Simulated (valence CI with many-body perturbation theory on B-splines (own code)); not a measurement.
**Forbidden lines of U³⁺**

Calculated by relativistic CI+MBPT: three valence electrons over a frozen Dirac-Fock core [Rn], radial functions for each j: 8 s, 8 p, 9 d, 9 f, 6 g, 3 h, 2 i, with the one-electron correlation potential Σ1, the two-electron term Σ2, the three-electron term Σ3, Breit, model QED; the open f shell's mean field enters the energy denominators; selected CI, second order for the rest, scaled by the run's own slope (own B-spline code, finite nucleus).

Against measured spectra of neutral and singly charged lanthanides and actinides this method errs by a few hundred cm⁻¹ within a configuration and by up to about 5,000 between configurations. No measured spectrum was set against this ion. As an estimate, terms of the open shell hold to a few per cent of their energy, and close levels can change places. Core correlation moves these levels by up to 37000 cm⁻¹, and in measured spectra 5 to 20 % of such shifts remained as error; rates that hang on mixing are uncertain with them.

Lines 1 to 50 of 119 in falling wavelength, among levels below 5.619 eV, chosen from the decays that carry over 1 % of a level's rate. Wavelengths and rates use the calculated energies, so an error of 2000 cm⁻¹ moves a line at 5160 nm by 100 % and its rate by three times that or more. S is in atomic units (e²a₀⁴ for E2 and M2, e²a₀⁶ for E3), for M1 in squared Bohr magnetons. Weak lines are less certain than strong ones. Lines between different terms over intervals too small for the method are left out, as are lines whose strength nearly cancels. Intervals below about 2000 cm⁻¹, as at the head of this list, are uncertain by tens of per cent.

Names give the largest LS component (configuration and term), which can be under half, so a name can repeat, a term be missing and a line seem to break the LS rules; names also repeat where a configuration has a term twice. Letters in brackets count levels of one name in rising energy.

```tsv
λ vac (nm)	Upper	Lower	Type	A (s⁻¹)	S (a.u.)
6262	5f³ ⁴F°_7/2	5f³ ⁴F°_5/2	M1	6.61e-02	4.81e+00
6223	5f³ ⁴D°_3/2	5f³ ⁴D°_5/2	M1	1.03e-01	3.67e+00
5160	5f³ ⁴G°_5/2	5f³ ⁴F°_5/2	M1	2.86e-02	8.73e-01
4564	5f³ ⁴G°_7/2	5f³ ⁴G°_5/2	M1	1.77e-01	4.99e+00
4396	5f³ ⁴F°_7/2	5f³ ²H°_9/2 [a]	M1	1.25e-01	3.16e+00
3995	5f³ ²I°_11/2	5f³ ²H°_11/2 [b]	M1	1.57e-01	4.46e+00
3950	5f³ ⁴G°_7/2	5f³ ⁴F°_7/2	M1	7.82e-02	1.43e+00
3775	5f³ ⁴D°_1/2	5f³ ⁴D°_3/2	M1	5.99e-01	2.39e+00
3768	5f³ ⁴D°_5/2	5f³ ²D°_3/2 [a]	M1	6.00e-02	7.14e-01
3483	5f³ ²H°_11/2 [b]	5f³ ⁴G°_9/2	M1	3.77e-01	7.09e+00
3189	5f³ ⁴D°_3/2	5f³ ²P°_1/2	M1	1.03e-01	4.95e-01
3168	5f³ ²K°_15/2	5f³ ²K°_13/2	M1	2.60e-01	4.90e+00
3108	5f³ ⁴F°_5/2	5f³ ⁴F°_3/2	M1	8.94e-01	5.97e+00
3026	5f³ ²I°_13/2	5f³ ²I°_11/2	M1	2.54e-01	3.65e+00
3016	5f³ ²H°_9/2 [b]	5f³ ²I°_11/2	M1	1.08e-01	1.10e+00
2877	5f³ ⁴F°_9/2	5f³ ⁴F°_7/2	M1	4.72e-01	4.17e+00
2744	5f³ ⁴I°_15/2	5f³ ⁴I°_13/2	M1	1.41e+00	1.72e+01
2552	5f³ ²D°_5/2 [a]	5f³ ²G°_7/2 [a]	M1	7.46e-02	2.76e-01
2512	5f³ ⁴D°_7/2	5f³ ²D°_5/2 [a]	M1	1.17e-01	5.48e-01
2452	5f³ ⁴G°_9/2	5f³ ⁴G°_7/2	M1	1.91e+00	1.05e+01
2430	5f³ ⁴I°_13/2	5f³ ⁴I°_11/2	M1	3.06e+00	2.28e+01
2422	5f³ ⁴G°_7/2	5f³ ⁴F°_5/2	M1	1.32e+00	5.57e+00
2368	5f³ ²H°_9/2 [b]	5f³ ²G°_9/2 [a]	M1	2.88e-01	1.42e+00
2227	5f³ ²D°_5/2 [a]	5f³ ²D°_3/2 [a]	M1	7.87e-01	1.93e+00
2137	5f³ ⁴I°_11/2	5f³ ⁴I°_9/2	M1	3.87e+00	1.68e+01
2127	5f³ ⁴S°_3/2	5f³ ⁴F°_3/2	M1	1.07e+00	1.52e+00
2081	5f³ ⁴G°_7/2	5f³ ²H°_9/2 [a]	M1	1.66e-01	4.43e-01
1972	5f³ ²G°_9/2 [a]	5f³ ²G°_7/2 [a]	M1	1.35e+00	3.84e+00
1941	5f³ ²H°_11/2 [b]	5f³ ²H°_11/2 [a]	M1	2.70e-01	8.80e-01
1940	5f³ ⁴G°_5/2	5f³ ⁴F°_3/2	M1	5.08e-01	8.25e-01
1934	5f³ ²D°_3/2 [b]	5f³ ⁴D°_5/2	M1	3.99e-01	4.28e-01
1861	5f³ ²I°_11/2	5f³ ⁴G°_9/2	M1	1.17e+00	3.35e+00
1803	5f³ ²D°_3/2 [a]	5f³ ⁴S°_3/2	M1	2.99e+00	2.60e+00
1800	5f³ ⁴D°_5/2	5f³ ⁴G°_7/2	M1	3.32e-01	4.31e-01
1769	5f³ ²H°_9/2 [a]	5f³ ⁴I°_11/2	M1	6.49e-01	1.33e+00
1766	5f³ ²G°_7/2 [a]	5f³ ⁴G°_5/2	M1	2.83e+00	4.63e+00
1739	5f³ ⁴F°_9/2	5f³ ²H°_9/2 [a]	M1	2.63e+00	5.13e+00
1729	5f³ ⁴D°_1/2	5f³ ²P°_1/2	M1	4.20e-01	1.61e-01
1722	5f³ ²I°_13/2	5f³ ²H°_11/2 [b]	M1	2.18e-01	5.78e-01
1719	5f³ ⁴D°_7/2	5f³ ⁴D°_5/2	M1	2.45e+00	3.69e+00
1719	5f³ ²H°_9/2 [b]	5f³ ²H°_11/2 [b]	M1	2.83e-01	5.33e-01
1666	5f³ ²G°_7/2 [a]	5f³ ⁴F°_7/2	M1	1.55e+00	2.13e+00
1514	5f³ ²H°_11/2 [a]	5f³ ²H°_9/2 [a]	M1	2.37e+00	3.65e+00
1513	5f³ ⁴G°_9/2	5f³ ⁴F°_7/2	M1	5.37e-01	6.89e-01
1499	5f³ ²P°_1/2	5f³ ⁴S°_3/2	M1	1.26e+00	3.15e-01
1493	5f³ ²D°_3/2 [b]	5f³ ²P°_1/2	M1	2.76e+00	1.36e+00
1490	5f³ ²I°_11/2	5f³ ²K°_13/2	M1	1.25e-01	1.83e-01
1482	5f³ ²G°_9/2 [a]	5f³ ²H°_11/2 [a]	M1	6.26e-01	7.56e-01
1458	5f³ ²I°_13/2	5f³ ²K°_15/2	M1	8.52e-02	1.37e-01
1447	5f³ ⁴D°_1/2	5f³ ²D°_3/2 [a]	M1	1.34e+00	3.02e-01
```

Run time: the run behind this took 5.5 min on one thread of Intel Xeon at 2.3 GHz. The host was shared with other jobs.
